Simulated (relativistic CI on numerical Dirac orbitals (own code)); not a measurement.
Sensitivity of the levels of Db⁵³⁺ to α and to the nuclear radius

These numbers are calculated, not measured: Dirac-Coulomb-Breit CI, separate exchange-only KLI orbitals for each configuration, derivatives by finite differences, unscaled Slater integrals, QED left out (own radial code, finite nucleus).

Configuration list (outside the closed core [Kr] 4d10): 4f⁶, 4f⁵5s, 4f⁴5s². Levels of other configurations are missing.

With x = (α/α₀)² − 1 an excitation energy changes as ω = ω₀ + qx; K = 2q/ω₀ is the relative enhancement. Terms are leading LS components, so labels can repeat. The field-shift factor is F = δν/δ⟨r²⟩ for the transition from the lowest level.

Lowest level 4f⁶ ³P0.

| Level | ω₀ (cm⁻¹) | q (cm⁻¹) | F (GHz/fm²) |
| --- | --- | --- | --- |
| 4f⁶ ⁵D1 | 195005 | 223300 | 51.2 |
| 4f⁶ ³H6 | 270417 | 212900 | 53.5 |
| 4f⁶ ⁵D2 | 271160 | 243300 | 58.8 |
| 4f⁶ ³F3 | 300986 | 238400 | 59.3 |
| 4f⁶ ⁵G4 | 322796 | 240200 | 60.9 |
| 4f⁶ ³H5 | 326644 | 236200 | 60.3 |
| 4f⁶ ⁷F0 | 418204 | 443600 | 103 |
| 4f⁶ ⁷F2 | 431035 | 419000 | 99.3 |
| 4f⁶ ⁵G6 | 457825 | 438700 | 105 |
| 4f⁶ ⁷F3 | 465640 | 444200 | 106 |
| 4f⁶ ⁷F1 | 485571 | 456800 | 109 |
| 4f⁶ ³K7 | 486452 | 430400 | 105 |
| 4f⁶ ⁷F4 | 488241 | 447800 | 108 |
| 4f⁶ ⁷F5 | 494864 | 442000 | 107 |
| 4f⁶ ³M10 | 505478 | 420500 | 105 |
| 4f⁶ ³I5 | 510057 | 434300 | 106 |
| 4f⁶ ⁵D2 | 515899 | 446500 | 109 |
| 4f⁶ ³K8 | 517176 | 429800 | 106 |
| 4f⁶ ³F3 | 529479 | 444400 | 109 |
| 4f⁶ ⁵H4 | 531650 | 444000 | 109 |
| 4f⁶ ⁵G2 | 537187 | 444500 | 109 |
| 4f⁶ ³M9 | 539333 | 432100 | 108 |
| 4f⁶ ³H6 | 543885 | 442300 | 110 |

At this charge energies of transitions that change n are usually good to better than 1 %, and those within a shell (Δn = 0) to a few per cent.

Problem. Which transition from the lowest level has the largest |K|?

Solution. 4f⁶ ⁵D1 at 195005 cm⁻¹, K = 2.29.
